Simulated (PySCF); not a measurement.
## Dipole response of Np⁸⁷⁺ (neptunium, charge +87)

[He] 2s2 2p2, high-spin 3P determinant. Computed with PySCF 2.14 in an uncontracted even-tempered set (18 s from 77 bohr⁻², ratio 2.2; 13 p from 100 bohr⁻², ratio 2.2; 5 d from 360 bohr⁻², ratio 2.4; 5 f from 550 bohr⁻², ratio 2.4; 4 g from 820 bohr⁻², ratio 2.4), with the spin-free X2C one-electron Hamiltonian (Gaussian nucleus). Coupled (time-dependent) response in atomic units; α is the mean over directions.

| method | mean α (bohr³) | α xx, yy, zz | C₆ (like pair) | S(−4) |
| --- | --- | --- | --- | --- |
| UHF | 2.130e-05 | 2.852e-05, 1.769e-05, 1.769e-05 | 6.806e-08 | 9.567e-10 |
| PBE0 | 2.125e-05 | 2.848e-05, 1.763e-05, 1.763e-05 | 6.783e-08 | 9.521e-10 |

S(−4) is the Cauchy moment in α(ω) = α(0) + S(−4) ω² + …

Spin-orbit coupling is absent.

α(iu) at PBE0:

```json
{"u (hartree)": "0", "α(iu) (bohr³)": "2.124e-05"}
{"u (hartree)": "20.0", "α(iu) (bohr³)": "2.087e-05"}
{"u (hartree)": "40.0", "α(iu) (bohr³)": "1.985e-05"}
{"u (hartree)": "80.0", "α(iu) (bohr³)": "1.677e-05"}
{"u (hartree)": "120", "α(iu) (bohr³)": "1.368e-05"}
{"u (hartree)": "160", "α(iu) (bohr³)": "1.125e-05"}
{"u (hartree)": "200", "α(iu) (bohr³)": "9.475e-06"}
{"u (hartree)": "300", "α(iu) (bohr³)": "6.843e-06"}
{"u (hartree)": "400", "α(iu) (bohr³)": "5.436e-06"}
{"u (hartree)": "600", "α(iu) (bohr³)": "3.854e-06"}
{"u (hartree)": "1000", "α(iu) (bohr³)": "2.240e-06"}
```

For an ion, C₆ is the dispersion term alone; charge-induced terms of lower order in 1/R come first.

The components differ because the open shell of this determinant is not spherical; for a pure term their mean is the scalar polarisability.

Spin-orbit coupling is strong in this species (close to jj coupling), so the high-spin LS determinant is a model state, not a physical level.
